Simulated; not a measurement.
Values are calculated unless marked as measured or tabulated.
Task: The nobelium ion No9+ is in [Hg] 5f(5/2: 6, 7/2: 2) 6p(1/2: 2, 3/2: 3). Level of theory: Dirac Kohn-Sham, BLYP, spin-unpolarised, spherical densities, finite nucleus; Fermi nuclear charge, rms radius of each element as measured or else 0.836 A^(1/3) + 0.57 fm (a radial shooting solver on a logarithmic mesh with Libxc functionals). Sub-shells are occupied by j as written (lower j first in brackets). One electron is removed from 6p1/2, 5f7/2, 5f5/2, 6p3/2 in turn, with full relaxation. Which removal costs least, and what does each cost?

Result: 6p3/2 155.47 eV; 5f7/2 161.25 eV; 5f5/2 164.54 eV; 6p1/2 181.44 eV. The 6p3/2 electron leaves first.

Cost: 5 timed runs behind this needed 0.2 s of wall time each, on one thread (processor not recorded).
